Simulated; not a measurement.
Caution: the restricted solution is unstable towards spin-unrestricted or complex orbitals, so a lower solution exists and this singlet may not be the ground state.  The multiplicity was assumed; other spin states weren't computed. def2 core potentials replace the inner electrons of Mo.

All values below come from r2SCAN-D4/def2-SVP. No frequencies were computed at this level.

Input:
```yaml
crystal:
  periodic: [false, false, false]
  atoms:
    - { symbol: Cr, position_ang: [0.0003, -0.001828, 1.137401] }
    - { symbol: Mo, position_ang: [-0.000683, 0.001977, -1.186085] }
    - { symbol: O, position_ang: [1.92721, -0.003742, 1.095437] }
    - { symbol: O, position_ang: [1.953429, -0.000239, -1.111606] }
    - { symbol: C, position_ang: [2.532145, -0.002585, 0.008973] }
    - { symbol: H, position_ang: [3.637075, -0.003082, 0.014197] }
    - { symbol: O, position_ang: [0.002362, 1.92483, 1.099604] }
    - { symbol: O, position_ang: [0.001462, 1.955854, -1.107343] }
    - { symbol: C, position_ang: [0.003027, 2.532195, 0.014483] }
    - { symbol: H, position_ang: [0.00333, 3.637093, 0.022128] }
    - { symbol: O, position_ang: [-1.92625, -0.000041, 1.097417] }
    - { symbol: O, position_ang: [-1.954568, 0.003611, -1.109545] }
    - { symbol: C, position_ang: [-2.532316, 0.002006, 0.01157] }
    - { symbol: H, position_ang: [-3.637214, 0.003845, 0.017867] }
    - { symbol: O, position_ang: [-0.001305, -1.928435, 1.093269] }
    - { symbol: O, position_ang: [-0.002282, -1.952209, -1.113781] }
    - { symbol: C, position_ang: [-0.002325, -2.532213, 0.006153] }
    - { symbol: H, position_ang: [-0.003395, -3.637137, 0.010161] }
basis:
  gaussian: { orbitals: def2-svp }
hamiltonian:
  xc: r2scan
  dispersion: d4
relax:
  max_steps: 150
```

Output:

```
Functional definition: r2SCAN
2708 factors; their error is unknown
mean field evaluation 1: about -50769.0225 eV, gradient 2.1e2 eV
mean field evaluation 2: about -49509.0864 eV, gradient 6.7e2 eV
mean field evaluation 4: about -50545.1818 eV, gradient 3.5e2 eV
mean field evaluation 8: about -50844.8002 eV, gradient 2.8e-1 eV
mean field -50844.72173253 eV, -1868.5090598803 hartree, gradient 1.6e-5 eV, S^2 0.000000; 0 other end points of the search recorded, 0 dependent functions left out
reference -50844.72176299 eV, -1868.5090609998 hartree; 65, 65 occupied and 185, 185 virtual orbitals, 2708 factors
relax step   1: F+E_penalty+E_count = -50844.95355673 eV  Δ(F+E_penalty+E_count) = +0.000e0 eV  max|allowed force component| = 5.657e0 eV/Å  Δτ_max = 0.0000 Å  (60 SCF iters, accepted)
these checks for a lower state are left out or cut short: starts, cluster_reference, orbital_swaps, neighbouring_geometries, increment
2708 factors; their error is unknown
mean field evaluation 16: about -50846.4455 eV, gradient 4.3e-2 eV
mean field -50846.35892248 eV, -1868.5692255011 hartree, gradient 2.5e-5 eV, S^2 0.000000; 0 other end points of the search recorded, 0 dependent functions left out
reference -50846.35895322 eV, -1868.5692266307 hartree; 65, 65 occupied and 185, 185 virtual orbitals, 2708 factors
relax step   2: F+E_penalty+E_count = -50846.58584369 eV  Δ(F+E_penalty+E_count) = -1.632e0 eV  max|allowed force component| = 3.185e0 eV/Å  Δτ_max = 0.1998 Å  (44 SCF iters, accepted)
these checks for a lower state are left out or cut short: starts, cluster_reference, orbital_swaps, neighbouring_geometries, increment
2708 factors; their error is unknown
mean field -50846.48565289 eV, -1868.5738827577 hartree, gradient 1.4e-5 eV, S^2 0.000000; 0 other end points of the search recorded, 0 dependent functions left out
reference -50846.48568378 eV, -1868.5738838929 hartree; 65, 65 occupied and 185, 185 virtual orbitals, 2708 factors
relax step   3: F+E_penalty+E_count = -50846.71147016 eV  Δ(F+E_penalty+E_count) = -1.256e-1 eV  max|allowed force component| = 2.819e0 eV/Å  Δτ_max = 0.0536 Å  (38 SCF iters, accepted)
these checks for a lower state are left out or cut short: starts, cluster_reference, orbital_swaps, neighbouring_geometries, increment
2708 factors; their error is unknown
mean field evaluation 32: about -50846.1311 eV, gradient 2.3e-1 eV
mean field -50846.13118070 eV, -1868.5608561451 hartree, gradient 1.3e-5 eV, S^2 0.000000; 0 other end points of the search recorded, 0 dependent functions left out
reference -50846.13121161 eV, -1868.5608572810 hartree; 65, 65 occupied and 185, 185 virtual orbitals, 2708 factors
relax step   4: F+E_penalty+E_count = -50846.35533418 eV  Δ(F+E_penalty+E_count) = +3.561e-1 eV  max|allowed force component| = 7.557e0 eV/Å  Δτ_max = 0.1653 Å  (44 SCF iters, rejected (line search))
these checks for a lower state are left out or cut short: starts, cluster_reference, orbital_swaps, neighbouring_geometries, increment
2708 factors; their error is unknown
mean field -50846.63671936 eV, -1868.5794343481 hartree, gradient 1.1e-5 eV, S^2 0.000000; 0 other end points of the search recorded, 0 dependent functions left out
reference -50846.63675041 eV, -1868.5794354895 hartree; 65, 65 occupied and 185, 185 virtual orbitals, 2708 factors
relax step   5: F+E_penalty+E_count = -50846.86008071 eV  Δ(F+E_penalty+E_count) = -1.486e-1 eV  max|allowed force component| = 4.998e-1 eV/Å  Δτ_max = 0.0627 Å  (38 SCF iters, accepted)
these checks for a lower state are left out or cut short: starts, cluster_reference, orbital_swaps, neighbouring_geometries, increment
2708 factors; their error is unknown
mean field -50846.65957690 eV, -1868.5802743472 hartree, gradient 1.2e-5 eV, S^2 0.000000; 0 other end points of the search recorded, 0 dependent functions left out
reference -50846.65960783 eV, -1868.5802754841 hartree; 65, 65 occupied and 185, 185 virtual orbitals, 2708 factors
relax step   6: F+E_penalty+E_count = -50846.88342296 eV  Δ(F+E_penalty+E_count) = -2.334e-2 eV  max|allowed force component| = 8.530e-2 eV/Å  Δτ_max = 0.0248 Å  (37 SCF iters, accepted)
these checks for a lower state are left out or cut short: starts, cluster_reference, orbital_swaps, neighbouring_geometries, increment
2708 factors; their error is unknown
mean field -50846.66063435 eV, -1868.5803132080 hartree, gradient 8.7e-6 eV, S^2 0.000000; 0 other end points of the search recorded, 0 dependent functions left out
reference -50846.66066530 eV, -1868.5803143454 hartree; 65, 65 occupied and 185, 185 virtual orbitals, 2708 factors
relax step   7: F+E_penalty+E_count = -50846.88465747 eV  Δ(F+E_penalty+E_count) = -1.235e-3 eV  max|allowed force component| = 7.898e-3 eV/Å  Δτ_max = 0.0080 Å  (40 SCF iters, accepted)
2708 factors; their error is unknown
mean field evaluation 64: about -50843.0446 eV, gradient 3.8e1 eV
mean field -50846.66063435 eV, -1868.5803132080 hartree, gradient 1.1e-5 eV, S^2 0.000000; 1 other end points of the search recorded, 0 dependent functions left out
reference -50846.66066530 eV, -1868.5803143454 hartree; 65, 65 occupied and 185, 185 virtual orbitals, 2708 factors
Total energy: -50846.88468842 eV, -1868.5885470433 hartree
Atom 0 at     0.000269    -0.001314     0.863023 Å, force    -0.000071     0.000120     0.005089 eV/Å
Atom 1 at    -0.000709     0.001880    -1.059941 Å, force     0.000208    -0.000324     0.003574 eV/Å
Atom 2 at     1.955208    -0.003635     1.083405 Å, force    -0.006827     0.000093     0.003424 eV/Å
Atom 3 at     2.083246    -0.000051    -1.133851 Å, force    -0.003188    -0.000053     0.001047 eV/Å
Atom 4 at     2.627802    -0.002537     0.017355 Å, force    -0.002564     0.000360    -0.007866 eV/Å
Atom 5 at     3.731792    -0.003708     0.077160 Å, force     0.007529    -0.000168     0.001176 eV/Å
Atom 6 at     0.002481     1.953151     1.087591 Å, force     0.000044    -0.006847     0.003522 eV/Å
Atom 7 at     0.001509     2.085977    -1.129377 Å, force     0.000105    -0.003311     0.000975 eV/Å
Atom 8 at     0.002899     2.628057     0.023001 Å, force    -0.000088    -0.002732    -0.007807 eV/Å
Atom 9 at     0.004614     3.731918     0.085173 Å, force    -0.000382     0.007375     0.001294 eV/Å
Atom 10 at    -1.954447    -0.000034     1.085361 Å, force     0.006890     0.000005     0.003485 eV/Å
Atom 11 at    -2.084723     0.003776    -1.131758 Å, force     0.003265    -0.000155     0.001063 eV/Å
Atom 12 at    -2.628128     0.002134     0.019998 Å, force     0.002774     0.000190    -0.007898 eV/Å
Atom 13 at    -3.732059     0.002592     0.080904 Å, force    -0.007438     0.000269     0.001271 eV/Å
Atom 14 at    -0.001360    -1.956499     1.081186 Å, force    -0.000081     0.006835     0.003463 eV/Å
Atom 15 at    -0.002592    -2.081996    -1.136213 Å, force    -0.000057     0.003143     0.000944 eV/Å
Atom 16 at    -0.002454    -2.627875     0.014369 Å, force    -0.000155     0.002673    -0.007892 eV/Å
Atom 17 at    -0.003346    -3.731934     0.072914 Å, force     0.000035    -0.007473     0.001136 eV/Å
Dipole moment:     0.000041     0.000024    -0.039237 e Å
```

Cost: roughly 6 core-minutes.
